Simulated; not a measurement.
Gas-phase electronic energies from the program, PBE0-D4/def2-TZVP geometries. CCSD(T)/CBS is the MP2 limit (def2-TZVPP, def2-QZVPP) plus CCSD(T) − MP2 in def2-TZVPP, frozen cores. Scalar relativity is left out up to krypton. Each species was taken in one conformer, which may not be the lowest.

`C=C[NH][Zn][CH3]` + `CCN` → `C=CNCC` + `[CH3][Zn][NH2]`  (substitution at a C–N bond)

```
           species  CCSD/def2-TZVPP energy (Eh)
`C=C[NH][Zn][CH3]`                  -1951.19057
             `CCN`                   -134.92054
          `C=CNCC`                   -212.15153
  `[CH3][Zn][NH2]`                  -1873.95864
```

Problem. Work out ΔE.

Solution. ΔE = (-212.15153) + (-1873.95864) − (-1951.19057) − (-134.92054) = 0.00094 Eh = +0.03 eV. CCSD(T)/CBS gives 0.00 eV.

Largest T1 diagnostic among the species: 0.014.

In def2-TZVPP, CCSD(T) changes the Hartree–Fock value by −0.05 eV (the triples alone add −0.01 eV) and MP2 changes it by −0.08 eV.

Wall times of runs on species here: PBE0-D4/def2-TZVP vibrational analysis (3 runs), 43 s to 3 min each. They ran on 2 to 4 threads of Arm Neoverse V2 (where recorded). Some shared hosts; development build.
